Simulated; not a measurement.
Input (B2GP-PLYP/def2-TZVPD):

Input:
```yaml
crystal:
  periodic: [false, false, false]
  atoms:
    - {symbol: Sc, position_ang: [-0.00000000, -0.00000000, -0.00000000]}
    - {symbol: F, position_ang: [-1.64065751, -0.99238502, 0.05453133]}
    - {symbol: F, position_ang: [0.02527590, 1.77173437, -0.73476338]}
    - {symbol: F, position_ang: [1.61538161, -0.77934935, 0.68023204]}
basis:
  gaussian:
    orbitals: def2-TZVPD
hamiltonian:
  xc: {name: B2GP-PLYP}
total_charge: -1
magnetization: {spin_polarized: true, initial_magnetization: 1}
correlation: {electrons: outside_noble_gas}
```

Output:

```
Functional definition: B2GP-PLYP
integrals: 0.25 GiB planned
1214 factors; integrals over basis functions are off by at most 5.6e-4 eV
mean field: 1.11 GiB planned
mean field evaluation 1: about -28837.2533 eV, gradient 1.6e1 eV
mean field evaluation 2: about -28837.2762 eV, gradient 1.6e1 eV
mean field evaluation 4: about -28838.8698 eV, gradient 2.3e0 eV
mean field evaluation 8: about -28838.9867 eV, gradient 6.9e-1 eV
mean field evaluation 16: about -28839.0011 eV, gradient 2.2e-3 eV
mean field -28839.00113237 eV, -1059.8137438376 hartree, gradient 4.7e-6 eV, S^2 0.751160; 0 other end points of the search recorded, 0 dependent functions left out
12 core orbitals not correlated
reference -28839.00124577 eV, -1059.8137480051 hartree; 13, 12 occupied and 143, 144 virtual orbitals, 1214 factors
second order -26.59899139 eV of doubles, -0.00000000 eV of singles
Total energy: -28848.57688268 eV, -1060.1656461706 hartree
```

The spin state was set by rule; other spins were not relaxed.
